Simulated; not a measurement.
Values are calculated unless marked as measured or tabulated.
All-electron atom: a nucleus of charge 94.9 with 92 electrons in [Rn] 5f6.

Code: a radial shooting solver on a logarithmic mesh with Libxc functionals. Model: Dirac Kohn-Sham, PBE, spin-unpolarised, spherical densities, point nucleus; open shells are shared between the two j in proportion to 2j + 1.

Energy parts (hartree):
| part | energy |
|---|---|
| total | -30435.8950 |
| kinetic | 38048.7599 |
| electron-nucleus | -79189.7074 |
| Hartree | 11211.8074 |
| exchange-correlation | -506.7549 |

Orbitals (lengths in bohr, moments of r in powers of bohr; r(max) is where P^2 peaks):
orbital,occ.,eigenvalue (hartree),<1/r>,r(max)
1s1/2,2,-4595.013,130.4,0.007653
2s1/2,2,-869.0842,33.17,0.04622
2p1/2,2,-838.5569,33.03,0.03271
2p3/2,4,-674.0999,23.62,0.04204
3s1/2,2,-222.2452,12.01,0.1307
3p1/2,2,-208.4324,11.89,0.1208
3p3/2,4,-170.2240,9.403,0.1393
3d3/2,4,-148.7521,9.307,0.1068
3d5/2,6,-141.1460,8.822,0.1117
4s1/2,2,-58.33861,5.149,0.2905
4p1/2,2,-52.06989,5.031,0.2862
4p3/2,4,-41.95197,4.177,0.3217
4d3/2,4,-32.09435,4.000,0.3089
4d5/2,6,-30.25478,3.829,0.3189
4f5/2,6,-17.28163,3.574,0.2693
4f7/2,8,-16.78942,3.510,0.2736
5s1/2,2,-13.83549,2.306,0.5986
5p1/2,2,-11.34827,2.191,0.6142
5p3/2,4,-8.86234,1.871,0.6865
5d3/2,4,-5.23935,1.651,0.7357
5d5/2,6,-4.86869,1.585,0.7589
5f5/2,2.57143,-1.04663,1.069,0.9434
5f7/2,3.42857,-1.00061,1.041,0.9621
6s1/2,2,-2.78346,0.9730,1.264
6p1/2,2,-2.05006,0.8654,1.374
6p3/2,4,-1.63694,0.7344,1.569

The highest occupied level is 5f7/2 at -27.228 eV. Summed over all electrons, <r^2> = 51.36 bohr^2, which gives a Langevin (diamagnetic) susceptibility term of -40.7 x 10^-6 cm^3/mol. The density falls to 0.001 e/bohr^3 at r = 3.52 bohr.

Run time: the calculation behind this took 0.29 s on one thread (processor not recorded).
